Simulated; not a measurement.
Results of a calculation; reference values are marked as such.
All-electron atom: Md+ in [Rn] 5f13 7s1. Code: a radial shooting solver on a logarithmic mesh with Libxc functionals. Model: scalar-relativistic Kohn-Sham, PBE, spin-polarised, spherical densities, finite nucleus; open shells are filled with parallel spins first (spin-orbit coupling, left out, can overturn this in heavy ions); Fermi nuclear charge, rms radius 5.89 fm (estimated from 0.836 A^(1/3) + 0.57 fm).

Unscreened Slater integrals over Kohn-Sham orbitals (cm^-1). They are taken over the spin-up orbitals.

| integral | value |
|---|---|
| F0(7s,7s) | 57575 |
| F0(7s,5f) | 73086 |
| G3(7s,5f) | 3855.8 |
| F0(7s,6p) | 70670 |
| G1(7s,6p) | 7657.8 |
| F0(7s,6s) | 72419 |
| G0(7s,6s) | 2606.4 |
| F0(5f,5f) | 186140 |
| F2(5f,5f) | 90961 |
| F4(5f,5f) | 59072 |
| F6(5f,5f) | 43283 |
| F0(5f,6p) | 142770 |
| F2(5f,6p) | 60736 |
| G2(5f,6p) | 38913 |
| G4(5f,6p) | 28561 |
| F0(5f,6s) | 169470 |
| G3(5f,6s) | 51454 |
| F0(6p,6p) | 124950 |
| F2(6p,6p) | 67867 |
| F0(6p,6s) | 138720 |
| G1(6p,6s) | 83041 |
| F0(6s,6s) | 160580 |

Derived for the open shells (J is the average intra-shell exchange parameter used in DFT+U). 5f: F4/F2 = 0.649, F6/F2 = 0.476, J = (286 F2 + 195 F4 + 250 F6)/6435 = 7514 cm^-1.

Run time: the run behind this took 0.47 s on one thread (processor not recorded).
